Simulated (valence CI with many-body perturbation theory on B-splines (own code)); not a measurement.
Values are calculated unless marked as measured or tabulated.
**No95+: magnetic and hyperfine properties of the levels**

Method: valence CI with perturbative core correlation (CI+MBPT): five valence electrons over a frozen Dirac-Fock core [He], radial functions for each j: 11 s, 11 p, 10 d, 8 f, 5 g, 2 h, with the one-electron correlation potential Σ1, the two-electron term Σ2, the three-electron term Σ3, Breit, model QED; selected CI, second order for the rest, scaled by the run's own slope (own B-spline code, finite nucleus).

The last digits are not significant, and no measured levels were compared; by estimate large intervals hold to a few tenths of a per cent, small ones and those within an open d or f shell to about a per cent. Among the levels kept, up to 7100 cm⁻¹ of a level comes from second order outside the variational space, and about a tenth of that is noise between levels of different J, which matters for small intervals.

A/g_I is the dipole constant over the nuclear g factor μ/I (μ in nuclear magnetons, uniformly magnetised nucleus), B/Q the quadrupole constant per barn. Both hold the static response of the core; the bare values leave it out. Large factors of s and p1/2 electrons are usually good to 5 to 10 %; those of open d and f shells near neutrality can be off by tens of per cent, and small factors of p3/2, d and f electrons come from cancelling terms and can be off by a factor of two or in sign, in half-filled shells by more. B is blank for J = 1/2, where it vanishes, and for nearly pure S terms. Energies count from the lowest level.

Levels are named by their leading jj configuration (3d3/2^4 stands for four electrons in 3d with j = 3/2), which in mixed levels can hold well under half, so a name can repeat and another be missing. Letters in brackets count levels of one name in rising energy.

```
                             Level  E (eV)      g  A/g_I (MHz)  A/g_I bare  B/Q (MHz/b)  B/Q bare
        (2s^2 2p1/2^2 2p3/2) J=3/2       0  1.267      2410000     2450000      5090000   5090000
        (2s^2 2p1/2 2p3/2^2) J=3/2    6676  1.404     -6890000    -6810000       124000    124000
        (2s^2 2p1/2 2p3/2^2) J=5/2    6693  1.122     1.17e+07    1.18e+07       -10000    -10000
        (2s^2 2p1/2 2p3/2^2) J=1/2    6789  0.556     4.90e+07    4.89e+07                       
        (2s 2p1/2^2 2p3/2^2) J=5/2    7265  1.394     2.82e+07    2.80e+07       295000    295000
        (2s 2p1/2^2 2p3/2^2) J=1/2    7438  1.909     1.31e+08    1.30e+08                       
        (2s 2p1/2^2 2p3/2^2) J=3/2    7440  1.137    -2.35e+07   -2.31e+07      -250000   -250000
              (2s^2 2p3/2^3) J=3/2   13500  1.259      2450000     2490000     -5240000  -5250000
      (2s 2p1/2 2p3/2^3) J=3/2 [a]   14001  1.565     2.79e+07    2.77e+07     -4000000  -4000000
          (2s 2p1/2 2p3/2^3) J=5/2   14042  1.245     3.77e+07    3.74e+07     -5460000  -5460000
          (2s 2p1/2 2p3/2^3) J=1/2   14167  1.299    -5.64e+07   -5.58e+07                       
      (2s 2p1/2 2p3/2^3) J=3/2 [b]   14167  0.951       357000      542000     -1950000  -1950000
           (2p1/2^2 2p3/2^3) J=3/2   14819  1.263      2310000     2420000     -5130000  -5140000
           (2s^2 2p1/2^2 3s) J=1/2   16281  1.961     3.80e+07    3.77e+07                       
        (2s^2 2p1/2^2 3p1/2) J=1/2   16460  0.620     1.50e+07    1.50e+07                       
        (2s^2 2p1/2^2 3p3/2) J=3/2   18445  1.304       748000      767000      1660000   1660000
        (2s^2 2p1/2^2 3d3/2) J=3/2   18575  0.768       426000      426000       306000    307000
        (2s^2 2p1/2^2 3d5/2) J=5/2   19017  1.172       141000      141000       293000    294000
                (2s 2p3/2^4) J=1/2   20905  1.873     1.33e+08    1.31e+08                       
             (2p1/2 2p3/2^4) J=1/2   21558  0.556     4.93e+07    4.92e+07                       
   (2s^2 2p1/2 2p3/2 3s) J=3/2 [a]   23000  1.623      4520000     4500000      3360000   3370000
       (2s^2 2p1/2 2p3/2 3s) J=5/2   23014  1.262     1.89e+07    1.89e+07      5070000   5070000
       (2s^2 2p1/2 2p3/2 3s) J=1/2   23015  1.265    -2.50e+07   -2.48e+07                       
   (2s^2 2p1/2 2p3/2 3s) J=3/2 [b]   23027  0.903     1.14e+07    1.14e+07      2840000   2850000
    (2s^2 2p1/2 2p3/2 3p1/2) J=1/2   23172  1.708    -1.73e+07   -1.72e+07                       
(2s^2 2p1/2 2p3/2 3p1/2) J=3/2 [a]   23176  1.086      9040000     9050000      1010000   1010000
    (2s^2 2p1/2 2p3/2 3p1/2) J=5/2   23185  0.996     1.43e+07    1.43e+07      5050000   5060000
(2s^2 2p1/2 2p3/2 3p1/2) J=3/2 [b]   23274  1.262      3830000     3870000      5130000   5140000
       (2s 2p1/2^2 2p3/2 3s) J=5/2   23529  1.536     3.54e+07    3.52e+07      5130000   5140000
   (2s 2p1/2^2 2p3/2 3s) J=3/2 [a]   23579  1.365     3.95e+07    3.92e+07      2650000   2660000
       (2s 2p1/2^2 2p3/2 3s) J=1/2   23685  0.810    -5.27e+07   -5.20e+07                       
   (2s 2p1/2^2 2p3/2 3s) J=3/2 [b]   23704  1.344    -1.28e+07   -1.26e+07      3700000   3700000
    (2s 2p1/2^2 2p3/2 3p1/2) J=5/2   23719  1.270     3.08e+07    3.06e+07      5080000   5090000
(2s 2p1/2^2 2p3/2 3p1/2) J=3/2 [a]   23724  1.593     3.92e+07    3.88e+07      3530000   3530000
    (2s 2p1/2^2 2p3/2 3p1/2) J=1/2   23861  1.256    -4.48e+07   -4.42e+07                       
(2s 2p1/2^2 2p3/2 3p1/2) J=3/2 [b]   23862  0.938    -1.55e+07   -1.52e+07      2780000   2780000
           (2s^2 2p1/2^2 4s) J=1/2   24062  1.976     1.51e+07    1.50e+07                       
        (2s^2 2p1/2^2 4p1/2) J=1/2   24132  0.641      6160000     6150000                       
        (2s^2 2p1/2^2 4p3/2) J=3/2   24952  1.317       322000      330000       721000    722000
        (2s^2 2p1/2^2 4d3/2) J=3/2   25002  0.782       186000      186000       142000    142000
```

The run behind this needed 2 min of wall time on one thread of Arm Neoverse V1. The host was shared with other jobs, which can slow a run.
